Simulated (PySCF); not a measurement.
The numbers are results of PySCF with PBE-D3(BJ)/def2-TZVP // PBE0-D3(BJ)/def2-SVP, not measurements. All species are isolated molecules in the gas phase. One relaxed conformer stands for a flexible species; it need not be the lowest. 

Reference species (SMILES): `c1cc(B)ccc2-c1ccc2` (neutral, multiplicity 1).

```json
{
 "HOMO–LUMO gap": "1.51 eV",
 "LUMO": "-3.68 eV"
}
```

Changed species: `c1(cc2cccccc-2c1)B`.

Task: Predict the effect on the HOMO–LUMO gap and LUMO.

Result: the HOMO–LUMO gap rises by 0.10 eV, to 1.61 eV; the LUMO goes up by 0.11 eV, to -3.57 eV.
